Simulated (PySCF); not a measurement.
Geometry:
| atom | x (Å) | y (Å) | z (Å) |
| --- | --- | --- | --- |
| Cu1 | 0.023 | -0.004 | -2.720 |
| N2 | 0.027 | -0.011 | -0.873 |
| C3 | 0.022 | -0.014 | 0.282 |
| C4 | 0.016 | -0.017 | 1.729 |
| H5 | 0.269 | 0.985 | 2.107 |
| H6 | 0.753 | -0.739 | 2.107 |
| H7 | -0.981 | -0.297 | 2.099 |
| Cl8 | 0.010 | 0.012 | -4.815 |

Geometry: PBE0-D3(BJ)/def2-SVP; GIAO absolute shieldings from PySCF 2.14.0 with density-fitted response routines, gas phase, non-relativistic, averaged over equivalent atoms.

At PBE/pcSseg-1 (pcSseg-2 on Cu) (163 basis functions, 24 s wall time on 1 thread of an Arm Neoverse V1, shared host):
```tsv
atoms	σ (ppm)
Cu1	692.1
N2	44.9
C3	77.1
C4	178.8
H5/H6/H7	29.02
Cl8	1080.1
```

**Question.** Predict the values at PBE0/pcSseg-1 (pcSseg-2 on Cu) on the same geometry.

**Answer.** 
| atoms | σ at PBE0/pcSseg-1 (pcSseg-2 on Cu) | change |
| --- | --- | --- |
| Cu1 | 936.3 | +244.2 |
| N2 | 36.5 | -8.4 |
| C3 | 69.7 | -7.4 |
| C4 | 182.9 | +4.1 |
| H5/H6/H7 | 29.05 | +0.03 |
| Cl8 | 1131.4 | +51.3 |

The largest change is at Cu1 (Cu bonded to Cl, N). Cost: 163 basis functions, 25 s wall time on 1 thread of an Arm Neoverse V1, shared host.
